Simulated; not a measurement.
Reactions of C2H9AlN2, SMILES `C[N](C)[AlH][NH2]`.

Computed with an electronic-structure code on PBE0-D4/def2-TZVP structures; ΔE is electronic, products minus reactants. CCSD(T)/CBS adds triple-zeta CCSD(T) − MP2 to the extrapolated MP2 energy (def2 sets, frozen cores). This one scheme is used for every species. Elements past krypton have def2 core potentials. For Br, Mg, Se, V, Y outer-core shells are correlated without core-valence functions, which leaves a few kJ/mol of doubt a bond. Scalar relativity is left out up to krypton. Each species was taken in one conformer, which may not be the lowest.

```csv
reaction,CCSD/CBS(def2) (kcal/mol)
`C[N](C)[AlH][NH2]` + `Cl[Si]Br` → `[NH2][AlH][Br]` + `CN(C)[Si]Cl`,-20.2
`C[N](C)[AlH][NH2]` + `[CH3][Y]([OH])[F]` → `C[O][Y]([CH3])[F]` + `C[NH][AlH][NH2]`,5.9
`C[N](C)[AlH][NH2]` + `[SiH]S` → `C[N](C)[AlH][SH]` + `N[SiH]`,-5.7
`C[N](C)[AlH][NH2]` + `CC[SeH]` → `CC[Se]C` + `C[NH][AlH][NH2]`,-6.9
`C[N](C)[AlH][NH2]` + `[F][Mg][Br]` → `C[N](C)[AlH][F]` + `[NH2][Mg][Br]`,3.4
`C[N](C)[AlH][NH2]` + `COB(O)S` → `COB(S)OC` + `C[NH][AlH][NH2]`,5.4
`C[N](C)[AlH][NH2]` + `[NH]=[V]([F])([F])[Cl]` → `C[N](C)[AlH][Cl]` + `[NH]=[V]([NH2])([F])[F]`,-9.4
`C[N](C)[AlH][NH2]` + `CC[SiH3]` → `C[CH]([SiH3])[AlH][NH2]` + `CNC`,20.0
`C[N](C)[AlH][NH2]` + `CCCNC` → `CN[CH2][AlH][NH2]` + `CCN(C)C`,28.5
`C[N](C)[AlH][NH2]` + `CC([SiH3])CO` → `C[CH]([SiH3])[AlH][NH2]` + `CN(C)CO`,18.4
```

**Question.** Give the CCSD(T)/CBS values in the same order. (Best estimate.)

**Answer.** The calculation gave: -20.2, 6.2, -5.6, -6.9, 3.4, 5.8, -9.8, 19.6, 27.9, 17.9 kcal/mol.

Largest T1 diagnostic: 0.030, for `[NH]=[V]([F])([F])[Cl]`, so its coupled-cluster energy is less sure.

Wall-clock times of runs on species here (3 to 16 atoms): PBE0-D4/def2-TZVP relaxation (28 runs), 6 to 59 s each on 2 to 4 threads, plus one NVIDIA H100 GPU for 4 of the runs; PBE0-D4/def2-TZVP vibrational analysis (22 runs), 12 s to 3.4 min each on 2 to 4 threads, plus one NVIDIA H100 GPU for one of the runs. They ran on various AMD EPYC, Arm Neoverse and Intel Xeon processors (where recorded). Some hosts and some GPUs were shared, so the times are rough. The program was a development build.
